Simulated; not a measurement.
Two isomers of CH6OSSi2: A = `CS[Si]O[SiH3]`, B = `[SiH3]S[SiH]1CO1`.

Computed with an electronic-structure code on PBE0-D4/def2-TZVP structures; ΔE is electronic, products minus reactants. CBS: MP2 limit from def2 TZ/QZ plus the TZ coupled-cluster correction, frozen cores. Functionals use def2-TZVPP. B3LYP here is the variant with VWN-RPA as its local correlation; programs differ in this. Each species was taken in one conformer, which may not be the lowest.

A:

Z-matrix (Å, degrees):
```
C
S 1 1.812
H 1 1.089 2 108.7
H 1 1.088 2 110.3 3 -120.5
H 1 1.089 2 108.6 3 119.0
Si 2 2.139 1 108.5 3 119.6
O 6 1.654 2 101.9 1 -0.0
Si 7 1.647 6 140.1 2 -179.8
H 8 1.483 7 108.6 6 119.5
H 8 1.483 7 108.6 6 -121.2
H 8 1.486 7 110.4 6 -0.9
```

B:

```xyz
11

Si   -0.491    1.692    1.663
S    -0.680    1.283   -0.436
Si    0.237   -0.615   -0.442
C     0.506   -1.539   -1.962
O    -0.598   -1.909   -1.039
H    -1.169    2.994    1.867
H    -1.149    0.635    2.468
H     0.936    1.791    2.055
H     1.006   -0.843    0.800
H     0.144   -1.170   -2.920
H     1.259   -2.319   -2.054
```

Which is lower in electronic energy at CCSD(T)/CBS, and by how much? (Best estimate.)

The program gave: A, by 128.1 kJ/mol.

Give E(B) − E(A) in kJ/mol with PBE0-D4, ωB97M-V, MP2/def2-TZVPP, B3LYP, CCSD/def2-TZVPP, B3LYP-D4, HF/def2-TZVPP. (Best estimate.)

The calculation gave: PBE0-D4 114.4, ωB97M-V 132.2, MP2/def2-TZVPP 121.5, B3LYP 140.1, CCSD/def2-TZVPP 134.1, B3LYP-D4 141.0, HF/def2-TZVPP 150.5. None reverses the order clearly.

Largest T1 diagnostic: 0.014.

In def2-TZVPP, CCSD(T) changes the Hartree–Fock value by −20.0 kJ/mol (the triples alone add −3.6 kJ/mol) and MP2 changes it by −29.0 kJ/mol.

Wall-clock times of runs on species here (11 atoms): PBE0-D4/def2-TZVPP single point (2 runs), 2.7 to 2.9 s each; B3LYP-D4/def2-TZVPP single point (2 runs), 3.9 to 4.4 s each; B97M-V/def2-TZVPP single point, 6 s; PBE0-D4/def2-TZVP relaxation (2 runs), 46 to 76 s each; CCSD(T)/def2-TZVPP single point (2 runs), 92 s to 1.7 min each; PBE0-D4/def2-TZVP vibrational analysis, 2.1 min. They ran on 4 threads of Intel Xeon Platinum 8488C. The hosts were shared, so the times are rough. The program was a development build.
